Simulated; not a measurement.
Species: Md38+. Configuration: [Kr] 4d10 4f14 5s2 5p1. Calculated with a radial shooting solver on a logarithmic mesh with Libxc functionals: Dirac Kohn-Sham, LB94 model potential, spin-unpolarised, spherical densities, finite nucleus; open shells fill j = l - 1/2 first; Fermi nuclear charge, rms radius 5.89 fm (estimated from 0.836 A^(1/3) + 0.57 fm).

Unscreened Slater integrals over Kohn-Sham orbitals (cm^-1). Large and small components are both included. Empty in this configuration: 5p3/2.

\begin{tabular}{lr}
integral & value \\ \hline
F0(5p1/2,5p1/2) & 379040 \\
F0(5p1/2,5s1/2) & 381150 \\
G1(5p1/2,5s1/2) & 261200 \\
F0(5p1/2,4f7/2) & 453900 \\
G4(5p1/2,4f7/2) & 50228 \\
F0(5p1/2,4f5/2) & 455520 \\
G2(5p1/2,4f5/2) & 53300 \\
F0(5p1/2,5p3/2) & 359300 \\
G2(5p1/2,5p3/2) & 175210 \\
F0(5s1/2,5s1/2) & 383380 \\
F0(5s1/2,4f7/2) & 457470 \\
G3(5s1/2,4f7/2) & 53829 \\
F0(5s1/2,4f5/2) & 459080 \\
G3(5s1/2,4f5/2) & 52502 \\
F0(5s1/2,5p3/2) & 361050 \\
G1(5s1/2,5p3/2) & 226080 \\
F0(4f7/2,4f7/2) & 682380 \\
F2(4f7/2,4f7/2) & 359170 \\
F4(4f7/2,4f7/2) & 233750 \\
F6(4f7/2,4f7/2) & 170800 \\
F0(4f7/2,4f5/2) & 687980 \\
F2(4f7/2,4f5/2) & 361310 \\
F4(4f7/2,4f5/2) & 234950 \\
G2(4f7/2,4f5/2) & 356700 \\
G4(4f7/2,4f5/2) & 232090 \\
G6(4f7/2,4f5/2) & 169580 \\
F0(4f7/2,5p3/2) & 419960 \\
F2(4f7/2,5p3/2) & 139650 \\
G2(4f7/2,5p3/2) & 40401 \\
G4(4f7/2,5p3/2) & 38898 \\
F0(4f5/2,4f5/2) & 693770 \\
F2(4f5/2,4f5/2) & 363690 \\
F4(4f5/2,4f5/2) & 236350 \\
F0(4f5/2,5p3/2) & 421330 \\
F2(4f5/2,5p3/2) & 138060 \\
G2(4f5/2,5p3/2) & 39604 \\
G4(4f5/2,5p3/2) & 38130 \\
F0(5p3/2,5p3/2) & 343640 \\
F2(5p3/2,5p3/2) & 183160 \\
\end{tabular}

Cost: the calculation behind this took 0.14 s (wall time) on one thread (processor not recorded).
